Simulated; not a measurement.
Reactions of C5H10O3, SMILES `COCCOC(C)=O`.

Computed with an electronic-structure code on PBE0-D4/def2-TZVP structures; ΔE is electronic, products minus reactants. CBS: MP2 limit from def2 TZ/QZ plus the TZ coupled-cluster correction, frozen cores. This one scheme is used for every species. DFT in def2-TZVPP. No spin–orbit coupling; open shells (•) take unrestricted orbitals. Each species was taken in one conformer, which may not be the lowest.

| reaction | CCSD(T)/CBS(def2) (kcal/mol) |
| --- | --- |
| `COCCOC(C)=O` + `[SiH3]S` → `COCS[SiH3]` + `COC(C)=O` | 1.7 |
| `COCCOC(C)=O` → `OCC1OCCCO1` | ? |
| `COCCOC(C)=O` + H₂ → `COCCOC=O` + CH₄ | -10.2 |
| `COCCOC(C)=O` + `O[SiH2]N[SiH2]Cl` → `CN([SiH2]O)[SiH2]Cl` + `COCCOC=O` | 17.2 |
| `COCCOC(C)=O` + `CC` → `CCCCOC(C)=O` + CH₃OH | -9.3 |
| `COCCOC(C)=O` → `COCOC(C)=O` + `[CH2]` (triplet) | 99.3 |
| `COCCOC(C)=O` → `C1COCOCCO1` | 22.1 |
| `COCCOC(C)=O` → `[CH2]OC(C)=O`• + `[CH2]OC`• | ? |
| `COCCOC(C)=O` + H₂O → `COCCO` + `CC(=O)O` | ? |

Fill in the missing values. (An estimate is asked.)

Computed: `COCCOC(C)=O` → `OCC1OCCCO1`: +7.3 kcal/mol; `COCCOC(C)=O` → `[CH2]OC(C)=O`• + `[CH2]OC`•: +91.0 kcal/mol; `COCCOC(C)=O` + H₂O → `COCCO` + `CC(=O)O`: +0.3 kcal/mol.

Largest T1 diagnostic: 0.017, for `[CH2]OC(C)=O`•.

Wall times of runs on species here: PBE0-D4/def2-TZVP vibrational analysis (11 runs), 0.15 s to 2.2 min each. They ran on 2 to 4 threads of various AMD EPYC and Arm Neoverse processors (where recorded). Some shared hosts; development build.
